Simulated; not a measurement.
ReCp(CO)2(NHMe2) (C9H12NO2Re): single points at one geometry.

```yaml
crystal:
  periodic: [false, false, false]
  atoms:
    - {symbol: Re, position_ang: [0.869829, 0.551768, -0.000679]}
    - {symbol: C, position_ang: [-0.634639, -0.432831, 1.942749]}
    - {symbol: C, position_ang: [-0.685730, 0.997264, 1.767205]}
    - {symbol: C, position_ang: [0.624101, 1.526414, 2.053981]}
    - {symbol: C, position_ang: [1.490257, 0.406505, 2.312639]}
    - {symbol: C, position_ang: [0.718289, -0.798493, 2.188307]}
    - {symbol: H, position_ang: [-1.482014, -1.122555, 1.830571]}
    - {symbol: H, position_ang: [-1.588619, 1.596861, 1.597099]}
    - {symbol: H, position_ang: [0.880830, 2.586842, 2.159612]}
    - {symbol: H, position_ang: [2.555226, 0.462104, 2.568769]}
    - {symbol: H, position_ang: [1.100437, -1.816705, 2.336759]}
    - {symbol: C, position_ang: [2.581329, 1.296842, -0.431584]}
    - {symbol: O, position_ang: [3.611372, 1.771664, -0.742787]}
    - {symbol: C, position_ang: [0.291502, 1.700272, -1.386694]}
    - {symbol: O, position_ang: [-0.084748, 2.475709, -2.196346]}
    - {symbol: N, position_ang: [-0.690204, -1.017903, -0.962287]}
    - {symbol: C, position_ang: [-0.039407, -1.627506, -2.136500]}
    - {symbol: C, position_ang: [-2.027724, -0.487195, -1.276338]}
    - {symbol: H, position_ang: [-0.788617, -1.740057, -0.232993]}
    - {symbol: H, position_ang: [0.951946, -2.024217, -1.843514]}
    - {symbol: H, position_ang: [0.119981, -0.849587, -2.907528]}
    - {symbol: H, position_ang: [-0.656920, -2.447954, -2.570168]}
    - {symbol: H, position_ang: [-2.683792, -1.256594, -1.743074]}
    - {symbol: H, position_ang: [-2.506271, -0.115326, -0.350591]}
    - {symbol: H, position_ang: [-1.926415, 0.364656, -1.976597]}
basis:
  gaussian: {orbitals: def2-SVP, initial_orbitals: start.molden}
magnetization: {spin_polarized: true, initial_magnetization: 2}
correlation: {method: mp2}
scf: {omitted_lower_state_checks: [starts]}
output: {orbitals: {seedname: orbitals}}
```

The file start.molden holds the orbitals of an earlier run on this structure, at another level or in another basis.

```sh
$ dft run in.yaml --threads 4 --pin off --events-out ev --progress --plain --max-ram 9574MiB
```

Shortened log:

```
Functional definition: HF
2649 factors; integrals over basis functions are off by at most 1.5e-3 eV
mean field evaluation 1: about -17114.0909 eV, gradient 2.8e1 eV
mean field evaluation 2: about -17116.4037 eV, gradient 2.4e0 eV
mean field evaluation 4: about -17116.5556 eV, gradient 2.3e-1 eV
mean field evaluation 8: about -17116.5566 eV, gradient 1.3e-5 eV
mean field -17116.55664419 eV, -629.0218546550 hartree, gradient 2.3e-6 eV, S^2 2.097730; 0 other end points of the search recorded, 0 dependent functions left out
12 core orbitals not correlated: weight in the atoms' cores, before any rotation towards them, 1.000 or more for the frozen orbitals, at most 0.000 for the correlated occupied ones
reference -17116.55664419 eV, -629.0218546550 hartree; 41, 39 occupied and 207, 209 virtual orbitals, 2649 factors
second order -59.16882009 eV of doubles, -0.00000000 eV of singles
Total energy: -17175.72546427 eV, -631.1962686872 hartree
Checks for a lower state left out: starts
```

It took 30 s on 4 threads of AMD EPYC 7R43 on a shared host, peak host memory 1.3 GiB.

As the first input, with `gaussian: {orbitals: def2-TZVP, initial_orbitals: start.molden}`, `hamiltonian: {xc: pbe, dispersion: d4}` and without the key `correlation` (abridged; 33 s):

```
Functional definition: PBE
mean field -17232.64021027 eV, -633.2878470243 hartree, gradient 1.3e-5 eV, S^2 2.007788
Total energy: -17233.57238317 eV, -633.3221037464 hartree
Checks for a lower state left out: starts
```

The first input with `gaussian: {orbitals: def2-TZVP, initial_orbitals: start.molden}`, `hamiltonian: {xc: {name: B97M-V}}` and without the key `correlation` (abridged; 1.7 min):

```
Functional definition: B97M-V
mean field -17248.14158370 eV, -633.8575119909 hartree, gradient 1.4e-5 eV, S^2 2.014873
Total energy: -17248.14167092 eV, -633.8575151961 hartree
Checks for a lower state left out: starts
```

First input, but with `gaussian: {orbitals: def2-TZVP, initial_orbitals: start.molden}`, `hamiltonian: {xc: pbe0, dispersion: d4}` and without the key `correlation` (abridged; 2 min):

```
Functional definition: PBE0
mean field -17231.53417819 eV, -633.2472010951 hartree, gradient 8.5e-6 eV, S^2 2.015827
Total energy: -17232.34199479 eV, -633.2768878078 hartree
Checks for a lower state left out: starts
```

The first input with `gaussian: {orbitals: def2-TZVP, initial_orbitals: start.molden}`, `hamiltonian: {xc: r2scan, dispersion: d4}` and without the key `correlation` (abridged; 76 s):

```
Functional definition: r2SCAN
mean field -17242.53421369 eV, -633.6514449438 hartree, gradient 1.5e-5 eV, S^2 2.017002
Total energy: -17242.79047505 eV, -633.6608623749 hartree
Checks for a lower state left out: starts
```

Geometry: PBE-D4/def2-SVP.

In the def2 sets Re takes a core potential; there is no spin–orbit coupling. Correlated methods freeze 12 core orbitals; core or outer-core shells of Re are correlated, in sets that lack core-valence functions. At PBE0-D4/def2-TZVP a singlet of charge 0 lies 2.30 eV below the triplet, each at its own geometry.
